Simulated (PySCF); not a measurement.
# Calibrating a computed gas-phase acidity (ΔG)

Computed at ωB97X-D3(BJ)/ma-def2-SVP // PBE0-D3(BJ)/ma-def2-SVP with PySCF (density fitting, grid level 2). Thermal corrections: GFN2-xTB frequencies, unscaled, ideal gas at 298.15 K and 1 bar, quasi-RRHO entropy. These were taken at the GFN2-xTB minima.

| molecule | computed / kJ/mol | measured / kJ/mol |
| --- | --- | --- |
| 2-phenylmalononitrile, `N#CC(C#N)c1ccccc1` (C9H6N2) | 1308 | 1316 |
| 4-(trifluoromethyl)benzoic acid, `O=C(O)c1ccc(C(F)(F)F)cc1` (C8H5F3O2) | 1358 | ? |
| 3-hydroxybenzoic acid, `O=C(O)c1cccc(O)c1` (C7H6O3) | 1384 | 1387 |
| p-anisic acid, `COc1ccc(C(=O)O)cc1` (C8H8O3) | 1399 | 1397 |
| 4'-aminoacetophenone, `CC(=O)c1ccc(N)cc1` (C8H9NO) | 1460 | 1439 |
| 4-(trifluoromethyl)benzyl alcohol, `OCc1ccc(C(F)(F)F)cc1` (C8H7F3O) | 1480 | 1484 |
| alpha-methylstyrene, `C=C(C)c1ccccc1` (C9H10) | 1584 | 1586 |
| 4-fluoroanisole, `COc1ccc(F)cc1` (C7H7FO) | 1597 | 1586 |

Q: Fit a straight line to the complete rows and predict the measured value of `O=C(O)c1ccc(C(F)(F)F)cc1` (C8H5F3O2).

A: measured = 52.3 + 0.9625·computed (7 points, rms 9 kJ/mol, correlation 0.996). At 1358 this gives 1359 kJ/mol; the measured value is 1361 kJ/mol, so the fit is off by 2.

Measured values: NIST Chemistry WebBook, evaluated or the median of agreeing entries.

(4-(trifluoromethyl)benzoic acid) Structures, frequencies and single points took 27 min of wall time on 1 thread of Intel Xeon Platinum 8488C (shared host), launched as `OMP_NUM_THREADS=1 python redox_run.py task.json out`.
